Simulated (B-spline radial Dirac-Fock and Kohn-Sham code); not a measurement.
Dipole and non-dipole photoemission parameters of Pa 6d5/2

System: the free protactinium atom, [Rn] 5f2 6d1 7s2; threshold 3.73 eV (orbital energy of the model). Level of theory: Dirac-Hartree-Slater photoionisation with a Latter tail; cross sections with all multipoles, angular parameters from the dipole term and its interference with E2; a radial finite-basis atomic code.

Input of the calculation (task.json; shells as n, l, electrons):

```json
{"items": [{
  "Z": 91,
  "q": 0,
  "cfg": [[1, 0, 2], [2, 0, 2], [2, 1, 6], [3, 0, 2], [3, 1, 6], [3, 2, 10], [4, 0, 2], [4, 1, 6], [4, 2, 10], [4, 3, 14], [5, 0, 2], [5, 1, 6], [5, 2, 10], [5, 3, 2], [6, 0, 2], [6, 1, 6], [6, 2, 1], [7, 0, 2]],
  "A": 231,
  "rrms": 5.6995,
  "do": "xps",
  "hv": [50.4, 60.7, 71.2, 72.5, 73.6, 76.0, 80, 86.4, 89.2, 97.9, 99.4, 100, 139.0, 143.0, 152.0, 200, 282.0, 294.0, 600, 991.0, 2150.0, 2380.0, 2410.0, 5414.7, 6000, 7950.0, 8490.0, 9251.7, 10800.0, 12000],
  "edges": {"K": 112601.0, "L1": 21105.0, "L2": 20314.0, "L3": 16733.0, "M1": 5367.0, "M2": 5001.0, "M3": 4174.0, "M4": 3611.0, "M5": 3442.0, "N1": 1387.0, "N2": 1224.0, "N3": 1007.0, "N4": 743.0, "N5": 708.0, "N6": 371.0, "N7": 360.0, "O1": 310.0, "O2": 232.0, "O3": 187.0, "O4": 94.0, "O5": 94.0}
}]}
```

Launch: `python xray2_run.py task.json out`

For linearly polarised light dσ/dΩ = σ/(4π) [1 + β P₂(cos θ) + (δ + γ cos²θ) sin θ cos φ], with θ from the polarisation vector and φ the angle between the beam and the projection of the electron momentum on the plane normal to the polarisation.

```
hν (eV)   σ (kb)       β       γ       δ
   50.4      155   1.496   0.039   0.000
   60.7     85.9   1.679   0.008  -0.002
   71.2     50.3   1.825  -0.009   0.000
   72.5     47.3   1.840  -0.009   0.000
   73.6     44.9   1.853  -0.008   0.000
     76        ?       ?       ?       ?
     80     33.6   1.916   0.003   0.001
   86.4     25.5   1.962   0.030   0.002
   89.2     22.8   1.977   0.046   0.002
   97.9     16.2   1.999   0.112   0.000
   99.4     15.3   1.999   0.125  -0.001
    100     14.9   1.998   0.131  -0.001
    139     4.38   1.511   0.493  -0.041
    143     3.97   1.411   0.512  -0.046
    152     3.25   1.163   0.534  -0.054
    200     1.72  -0.114   0.255  -0.039
    282     1.37  -0.394  -0.064   0.043
    294     1.36  -0.340  -0.059   0.049
    600    0.967   0.728   0.245   0.030
    991    0.558   1.143   0.149   0.003
   2150    0.156   1.401  -0.040   0.008
   2380    0.128   1.412  -0.029   0.011
   2410    0.125   1.413  -0.027   0.012
 5414.7   0.0194   1.361   0.491   0.058
   6000   0.0148   1.341   0.603   0.067
   7950  0.00686   1.271   0.946   0.099
   8490  0.00569   1.252   1.032   0.108
 9251.7  0.00443   1.227   1.147   0.121
  10800  0.00280   1.177   1.358   0.148
  12000  0.00203   1.141   1.504   0.168
```

Question: Give the values at 76 eV.

Answer: σ = 40.2 kb, β = 1.878, γ = -0.006, δ = 0.001.
